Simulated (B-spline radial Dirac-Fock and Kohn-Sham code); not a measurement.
3p3/2 emission of Pu

System: the free plutonium atom, configuration 1s2 2s2 2p6 3s2 3p6 3d10 4s2 4p6 4d10 4f14 5s2 5p6 5d10 5f6 6s2 6p6 7s2.

Input file task.json (cfg lists n, l and occupation; rrms is the nuclear radius in fm):

```json
{"items": [{
  "Z": 94,
  "q": 0,
  "cfg": [[1, 0, 2], [2, 0, 2], [2, 1, 6], [3, 0, 2], [3, 1, 6], [3, 2, 10], [4, 0, 2], [4, 1, 6], [4, 2, 10], [4, 3, 14], [5, 0, 2], [5, 1, 6], [5, 2, 10], [5, 3, 6], [6, 0, 2], [6, 1, 6], [7, 0, 2]],
  "A": 244,
  "rrms": 5.8948,
  "do": ["binding", "quiet", "decay"],
  "holes": ["K", "L1", "L2", "L3", "M1", "M2", "M3", "M4", "M5", "N1", "N2", "N3", "N4", "N5", "N6", "N7"]
}]}
```

Command: `python xray_run.py task.json out`

The computed values come from a radial B-spline solver: a relativistic independent-particle model: LDA orbitals of the hole state, radiative multipoles to third order, Auger rates from the Coulomb interaction with a continuum orbital, Dirac-Fock energies.

```
 line  multipole  energy (eV)  rate (s⁻¹)  share (%)
M3-M4         E1        599.7    2.56e+11      0.106
M3-M5         E1        794.5    5.73e+12       2.37
M3-N1         E1       3007.1    3.73e+13       15.4
M3-N2         E2       3181.6    1.30e+11     0.0539
M3-N3         E2       3443.1    1.10e+11     0.0455
M3-N4         E1       3720.6    1.77e+13       7.33
M3-N5         E1       3768.4    1.32e+14       54.7
M3-N6         E2       4135.4    3.37e+11      0.139
M3-N7         E2       4147.7    2.00e+12      0.828
M3-O1         E1       4216.4    9.64e+12       3.98
M3-O4         E1       4455.9    3.93e+12       1.63
M3-O5         E1       4465.3    3.00e+13       12.4
M3-P1         E1       4520.1    1.94e+12      0.802
M3-Q1         E1       4571.4    2.49e+11      0.103
M3-O7         E2       4572.7    6.44e+10     0.0266
```

The listed lines hold 100.0 % of the radiative rate. The radiative width is 0.159 eV in the length form and 0.158 eV in the velocity form; the two differ because the transition energies are not eigenvalue differences of the potential that gave the orbitals.
